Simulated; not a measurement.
Values are calculated unless marked as measured or tabulated.
Rn36+, 50 electrons, occupied as [Kr] 4d10 4f4.

Code: a radial shooting solver on a logarithmic mesh with Libxc functionals. Model: scalar-relativistic Kohn-Sham, SCAN, spin-polarised, spherical densities, finite nucleus; open shells are filled with parallel spins first (spin-orbit coupling, left out, can overturn this in heavy ions); meta-GGA in the generalised Kohn-Sham scheme; Fermi nuclear charge, rms radius 5.6915 fm.

Energy parts (eV):
part                       energy
total                  -621343.19
kinetic                 714775.39
electron-nucleus      -1487401.62
Hartree                 161206.71
exchange-correlation     -9923.66

Orbitals (lengths in bohr, moments of r in powers of bohr; <r^-3> diverges for s and p1/2):
orbital  occ.  eigenvalue (eV)  <1/r>  <r^-3>      <r^2>
1s up       1        -100057.7  109.2       -  0.0003153
1s down     1        -100057.7  109.2       -  0.0003153
2s up       1        -19392.10  25.73       -   0.004749
2s down     1        -19391.67  25.73       -   0.004749
2p up       3        -16655.86  22.18   35860   0.004119
2p down     3        -16655.51  22.18   35870   0.004118
3s up       1        -5812.110  9.564       -    0.03020
3s down     1        -5805.240  9.577       -    0.03015
3p up       3        -5032.852  8.550    8559    0.03161
3p down     3        -5025.384  8.562    8585    0.03154
3d up       5        -4288.326  7.976    1002    0.02620
3d down     5        -4282.251  7.986    1005    0.02612
4s up       1        -2334.430  4.353       -     0.1307
4s down     1        -2323.935  4.340       -     0.1311
4p up       3        -2061.864  3.951    2487     0.1453
4p down     3        -2051.992  3.939    2469     0.1458
4d up       5        -1770.838  3.650   278.3     0.1504
4d down     5        -1760.563  3.637   275.9     0.1511
4f up       4        -1476.257  3.387   66.19     0.1338

The highest occupied level is 4f up at -1476.3 eV. The density falls to 0.001 e/bohr^3 at r = 1.05 bohr. Spin moment in Bohr magnetons: 4. Summed over all electrons, <r^2> = 3.724 bohr^2, which gives a Langevin (diamagnetic) susceptibility term of -2.95 x 10^-6 cm^3/mol. The electron density at the nucleus is 4.089e+06 e/bohr^3 (large components only). The spin density at the nucleus is -62.2 e/bohr^3 (1s 0.0, 2s -17.6, 3s -156.7, 4s 112.1).

Empty levels of this run are not shown, since the potential may be unsettled where no density lies.

The run behind this took 0.2 s of wall time on one thread (processor not recorded).
